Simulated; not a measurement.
All-electron atom: the americium ion Am0.5+ in [Rn] 5f6.5 6d1 7s1 (fractional occupations, a model configuration). All-electron calculation, Dirac Kohn-Sham, BLYP, spin-unpolarised, spherical densities, finite nucleus; open shells are shared between the two j in proportion to 2j + 1; Fermi nuclear charge, rms radius 5.9048 fm. Program: a radial shooting solver on a logarithmic mesh with Libxc functionals. Some entries of the table are withheld. Estimate them.

| orbital | occ. | eigenvalue (eV) | <r^2> (bohr^2) | <1/r> (bohr^-1) |
|---|---|---|---|---|
| 1s1/2 | 2 | -125091.7 | 0.0002391 | 129.8 |
| 2s1/2 | 2 | -23655.31 | 0.003502 | 33.07 |
| 2p1/2 | 2 | -22865.67 | 0.002391 | 33.08 |
| 2p3/2 | 4 | -18370.53 | 0.003552 | 23.66 |
| 3s1/2 | 2 | -6035.391 | 0.02267 | 11.99 |
| 3p1/2 | 2 | -5668.859 | 0.02027 | 11.91 |
| 3p3/2 | 4 | -4624.449 | 0.02635 | 9.417 |
| 3d3/2 | 4 | -4039.163 | (1) | 9.321 |
| 3d5/2 | 6 | -3831.080 | (2) | 8.835 |
| 4s1/2 | 2 | -1568.513 | 0.1044 | 5.146 |
| 4p1/2 | 2 | -1400.366 | 0.1036 | 5.040 |
| 4p3/2 | 4 | -1123.648 | 0.1304 | 4.183 |
| 4d3/2 | 4 | -854.9038 | 0.1287 | (3) |
| 4d5/2 | 6 | -804.5437 | 0.1370 | (4) |
| 4f5/2 | 6 | -450.7747 | 0.1282 | 3.581 |
| 4f7/2 | 8 | -437.2889 | 0.1322 | 3.517 |
| 5s1/2 | 2 | -355.3902 | 0.4394 | 2.308 |
| 5p1/2 | 2 | -288.2285 | 0.4734 | 2.198 |
| 5p3/2 | 4 | -220.0573 | 0.5962 | 1.875 |
| 5d3/2 | 4 | -121.2086 | 0.7419 | 1.655 |
| 5d5/2 | 6 | -111.0415 | 0.7941 | 1.589 |
| 6s1/2 | 2 | -54.3448 | (5) | 0.9675 |
| 6p1/2 | 2 | -34.7322 | 2.701 | 0.8550 |
| 6p3/2 | 4 | -23.9335 | 3.702 | 0.7136 |
| 5f5/2 | 2.78571 | -7.1269 | 2.126 | 1.043 |
| 7s1/2 | 1 | -6.4711 | 16.65 | 0.3260 |
| 5f7/2 | 3.71429 | -5.9291 | 2.327 | 1.009 |
| 6d3/2 | 0.4 | -4.3356 | 11.48 | 0.4205 |
| 6d5/2 | 0.6 | -3.8163 | 13.30 | 0.3904 |

Answer. 
(1) 3d3/2 <r^2> (bohr^2): 0.01969
(2) 3d5/2 <r^2> (bohr^2): 0.02130
(3) 4d3/2 <1/r> (bohr^-1): 4.007
(4) 4d5/2 <1/r> (bohr^-1): 3.835
(5) 6s1/2 <r^2> (bohr^2): 2.142

Cost: the calculation behind this took 0.18 s of wall time on one thread (processor not recorded).
